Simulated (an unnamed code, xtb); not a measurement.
# Relative energy of two isomers of C2H2BGa

Structure I: `BC#[C][Ga]`, a singlet. Structure II: `[Ga][C]1=CB1`, a singlet. Both are isolated molecules in the gas phase, relaxed with B3LYP-D3(BJ)/def2-SVP.

Quicker runs give these differences E(II) − E(I): GFN2-xTB +15.35 kcal/mol; HF/STO-3G −2.12 kcal/mol (at GFN2-xTB geometries); r2SCAN-D4/def2-SVP −4.73 kcal/mol (at GFN2-xTB geometries).

**Question.** Estimate which is lower in electronic energy at CCSD(T)/def2-TZVP, and by roughly how much.

**Answer.** The CCSD(T)/def2-TZVP calculation puts structure I lower, by 1.23 kcal/mol.

Level by level:

```csv
level,geometry,E(II) − E(I) (kcal/mol),departure from the last row (kcal/mol),"job, with rough time for the two"
GFN2-xTB,GFN2-xTB,+15.35,+14.13,optimisation
HF/STO-3G,GFN2-xTB,−2.12,−3.35,"single point, 0.92 s"
r2SCAN-D4/def2-SVP,GFN2-xTB,−4.73,−5.96,"single point, 2.6 s"
B3LYP-D3(BJ)/def2-SVP,B3LYP-D3(BJ)/def2-SVP,−1.92,−3.14,"optimisation, 19 s"
HF/def2-TZVP,B3LYP-D3(BJ)/def2-SVP,+2.63,+1.40,part of the CCSD(T) run
MP2/def2-TZVP,B3LYP-D3(BJ)/def2-SVP,+0.28,−0.95,part of the CCSD(T) run
CCSD(T)/def2-TZVP,B3LYP-D3(BJ)/def2-SVP,+1.23,,"single point, 40 s"
```

As drawn, II has 1 C=C, 1 C–B, 1 C–H in place of 1 C≡C, 1 B–H. Structure I has no ring, II a 3-membered ring.

HF/STO-3G, r2SCAN-D4/def2-SVP, B3LYP-D3(BJ)/def2-SVP put the two in the other order. MP2/def2-TZVP finds them nearly level. The largest departure from CCSD(T)/def2-TZVP is that of GFN2-xTB, 14.13 kcal/mol.

With harmonic frequencies from B3LYP-D3(BJ)/def2-SVP (ideal gas, rigid rotor, one conformer each, 298.15 K, 1 atm): on the last row, ΔE + ΔZPE = +2.93, ΔH = +2.42, ΔG = +2.83 kcal/mol.

The correlated steps freeze 12 core orbitals; the filled d shell of Ga is correlated, in a basis made for valence electrons. Run with the unnamed code, xtb 6.7.1; the last row on 2 threads of Arm Neoverse V2 on a shared host.
